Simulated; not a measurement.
`CCC(Cl)CC(Cl)CC(Cl)CC(Cl)CC(Cl)CC(Cl)CC(C)Cl` with charge +1. Total charge 1; doublet. Geometry PBE-D4/def2-SVP, that of the neutral singlet; atoms count from 1.

Cartesian coordinates in Å:
```
C 1.5302 3.1087 -5.7607
C 0.9770 3.6193 -4.4316
C -0.5399 3.5039 -4.3053
Cl -1.0299 1.7232 -4.4042
C -1.2050 4.2009 -3.1123
C -0.7740 3.9354 -1.6652
Cl 0.8771 4.6431 -1.3210
C -0.7900 2.4913 -1.1643
C -2.1650 1.8271 -1.2187
Cl -3.3706 2.7826 -0.2275
C -2.1550 0.3425 -0.8352
C -1.2542 -0.1210 0.3112
Cl -1.6838 0.7560 1.8550
C -1.3195 -1.6428 0.4769
C -0.2340 -2.2740 1.3605
Cl 0.0455 -3.9848 0.7520
C -0.5539 -2.2871 2.8535
C 0.6028 -2.5254 3.8264
Cl 1.8852 -1.2361 3.5571
C 1.2594 -3.9026 3.8111
C 2.2597 -4.1441 4.9373
C 2.9451 -5.4990 4.8515
Cl 1.4084 -4.0062 6.5571
H 1.0825 3.6492 -6.6212
H 1.3135 2.0300 -5.8928
H 2.6283 3.2468 -5.8116
H 1.4628 3.1051 -3.5776
H 1.2233 4.6957 -4.2993
H -1.0089 3.9221 -5.2198
H -2.2986 4.0080 -3.1634
H -1.0921 5.2924 -3.2894
H -1.4518 4.5246 -1.0173
H -0.4248 2.4912 -0.1175
H -0.0921 1.8736 -1.7679
H -2.5680 1.8875 -2.2465
H -3.1975 0.0089 -0.6544
H -1.8016 -0.2006 -1.7410
H -0.2043 0.1778 0.1149
H -1.1960 -2.0639 -0.5421
H -2.3304 -1.9476 0.8219
H 0.7342 -1.7575 1.1965
H -0.9881 -1.2946 3.0915
H -1.3475 -3.0406 3.0531
H 0.2374 -2.3273 4.8542
H 0.4551 -4.6689 3.8664
H 1.7777 -4.0650 2.8429
H 3.0045 -3.3228 4.9495
H 2.2017 -6.3220 4.8731
H 3.6492 -5.6426 5.6931
H 3.5159 -5.5703 3.9014
```

Single mean-field runs in def2-TZVP are fitted with def2-universal-jkfit.

(1) Estimate the Mulliken populations of the heavy atoms from the PBE0/def2-TZVP orbitals of the program.

(2) Where does the spin sit?

(3) And the Mayer bond orders between heavy atoms (over 0.3)?

## Answers

(1) 
| atom | charge (e) | spin (α − β) |
| --- | --- | --- |
| C1 | -0.37 | 0.01 |
| C2 | -0.24 | 0.00 |
| C3 | -0.01 | 0.01 |
| Cl4 | -0.13 | 0.08 |
| C5 | -0.28 | 0.01 |
| C6 | 0.02 | 0.00 |
| Cl7 | -0.07 | 0.09 |
| C8 | -0.33 | 0.01 |
| C9 | -0.04 | 0.00 |
| Cl10 | -0.01 | 0.19 |
| C11 | -0.23 | 0.03 |
| C12 | -0.12 | 0.01 |
| Cl13 | -0.04 | 0.14 |
| C14 | -0.18 | 0.02 |
| C15 | -0.02 | 0.00 |
| Cl16 | -0.10 | 0.07 |
| C17 | -0.25 | 0.02 |
| C18 | 0.02 | 0.00 |
| Cl19 | -0.14 | 0.05 |
| C20 | -0.32 | 0.02 |
| C21 | 0.01 | 0.02 |
| C22 | -0.36 | 0.00 |
| Cl23 | -0.06 | 0.15 |
Mulliken values depend strongly on the basis.

(2) Summed by element: C 0.15, Cl 0.77, H 0.07, of 1 unpaired in all. Largest on single atoms: Cl10 0.19, Cl23 0.15, Cl13 0.14.

(3) C1–C2 1.00 (1.53 Å); C2–C3 1.02 (1.53 Å); C3–Cl4 0.91 (1.85 Å); C3–C5 1.01 (1.53 Å); C5–C6 0.97 (1.53 Å); C6–Cl7 1.01 (1.83 Å); C6–C8 1.00 (1.53 Å); C8–C9 0.96 (1.53 Å); C9–Cl10 1.00 (1.83 Å); C9–C11 0.99 (1.53 Å); C11–C12 0.98 (1.53 Å); C12–Cl13 0.98 (1.83 Å); C12–C14 1.00 (1.53 Å); C14–C15 0.93 (1.54 Å); C15–Cl16 1.00 (1.84 Å); C15–C17 0.99 (1.53 Å); C17–C18 0.98 (1.53 Å); C18–Cl19 0.95 (1.84 Å); C18–C20 1.01 (1.53 Å); C20–C21 0.99 (1.53 Å); C21–C22 1.01 (1.52 Å); C21–Cl23 0.96 (1.84 Å).
